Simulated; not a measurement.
Born–Oppenheimer molecular dynamics of CH₁₀AlNSi₂ (15 atoms, charge 0, multiplicity 1). It starts from a relaxed structure.

The calculation used RKS PBE-D4/6-31G.

| Quantity | Value |
| --- | --- |
| ensemble | NVE (velocity Verlet) |
| time step | 0.25 fs |
| steps asked | 100 |
| starting velocities drawn for | 1000 K |
| seed | 487504 |

First frame:

```xyz
15
Properties=species:S:1:pos:R:3
N -2.583 0.152 0.515
Al -1.934 -0.958 -0.757
Si 0.501 -1.041 -1.147
C 1.602 -0.421 0.329
Si 1.358 1.436 0.754
H -3.576 0.236 0.734
H -2.010 0.774 1.087
H -3.047 -1.829 -1.545
H 0.868 -0.209 -2.371
H 0.925 -2.464 -1.493
H 1.381 -1.027 1.226
H 2.662 -0.591 0.067
H 2.349 1.911 1.800
H -0.034 1.679 1.311
H 1.515 2.301 -0.480
```

**Question.** What does the run give?

**Answer.** The run went to its last step.

| Quantity | Value |
| --- | --- |
| steps done | 100 |
| time covered | 25 fs |
| mean temperature over the second half | 509 K |
| spread of the potential energy over the second half | 12.9 meV per atom |
| mean potential energy of the second half above the start | 55.1 meV per atom |

The conserved energy stayed within 0.13 meV per atom of its start (net change 0.087 meV per atom), so the integration is sound. A run of 0.025 ps of so small a system gives no equilibrium averages. Limits of this set-up: no polarisation functions.

**Question.** What happens to the structure?

**Answer.** The same pairs are bonded in the first frame and the last. Pairs count as bonded within 1.25 times the sum of covalent radii (0.12 Å more for H–H). This is one draw of velocities; another would differ in detail.

**Question.** How do temperature and energy run in time?

**Answer.** 
| time (fs) | T (K) | potential energy less start (eV) | conserved less start (meV/atom) |
| --- | --- | --- | --- |
| 0 | 1000 | 0.000 | 0.00 |
| 1.25 | 891 | 0.184 | 0.04 |
| 2.5 | 717 | 0.478 | 0.11 |
| 3.75 | 666 | 0.563 | 0.06 |
| 5 | 610 | 0.656 | 0.05 |
| 6.25 | 510 | 0.825 | 0.08 |
| 7.5 | 440 | 0.943 | 0.09 |
| 8.75 | 438 | 0.946 | 0.09 |
| 10 | 484 | 0.868 | 0.06 |
| 11.25 | 498 | 0.844 | 0.03 |
| 12.5 | 406 | 0.999 | 0.07 |
| 13.75 | 334 | 1.121 | 0.12 |
| 15 | 420 | 0.976 | 0.05 |
| 16.25 | 482 | 0.871 | 0.04 |
| 17.5 | 452 | 0.922 | 0.07 |
| 18.75 | 432 | 0.956 | 0.10 |
| 20 | 493 | 0.853 | 0.09 |
| 21.25 | 612 | 0.653 | 0.06 |
| 22.5 | 689 | 0.522 | 0.03 |
| 23.75 | 661 | 0.571 | 0.07 |
| 25 | 647 | 0.594 | 0.09 |

Time of the run: 7.8 min on 1 thread of Arm Neoverse V1 (shared host), peak memory 0.14 GiB.
